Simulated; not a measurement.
Computed with an electronic-structure code on PBE0-D4/def2-TZVP structures; ΔE is electronic, products minus reactants. CCSD(T)/CBS adds triple-zeta CCSD(T) − MP2 to the extrapolated MP2 energy (def2 sets, frozen cores). Each species was taken in one conformer, which may not be the lowest.

Reaction (ligand exchange at the Si–C bond): `[SiH3]C1[SiH2]N[SiH2]1` + `O[SiH2][SiH2]O` → `O[SiH2][SiH2]O[SiH3]` + `C1[SiH2]N[SiH2]1`

| species | MP2/def2-TZVPP energy (Eh) |
| --- | --- |
| `[SiH3]C1[SiH2]N[SiH2]1` | -965.23734 |
| `O[SiH2][SiH2]O` | -731.99469 |
| `O[SiH2][SiH2]O[SiH3]` | -1022.26466 |
| `C1[SiH2]N[SiH2]1` | -674.99845 |

(1) Work out ΔE.

Largest T1 diagnostic among the species: 0.012.

Answers

(1) ΔE = (-1022.26466) + (-674.99845) − (-965.23734) − (-731.99469) = -0.03108 Eh = -19.5 kcal/mol. CCSD(T)/CBS gives -19.7 kcal/mol.

In def2-TZVPP, CCSD(T) changes the Hartree–Fock value by +5.8 kcal/mol (the triples alone add +0.9 kcal/mol) and MP2 changes it by +6.3 kcal/mol. The D4 term adds +1.2 kcal/mol with B3LYP and +0.6 kcal/mol with PBE0; it sums over pairs of atoms, weighted by their polarisabilities, and B3LYP, whose exchange is more repulsive, gets the larger term.

B3LYP here is the variant with VWN-RPA as its local correlation; programs differ in this.

Wall times of runs on species here (10 to 14 atoms): PBE0-D4/def2-TZVPP single point (4 runs), 4.9 to 6 s each; CCSD(T)/def2-TZVPP single point (4 runs), 99 s to 16 min each. They ran on 2 to 4 threads of Arm Neoverse V1 or Arm Neoverse V2 (where recorded). Some hosts were shared, and the program was a development build.
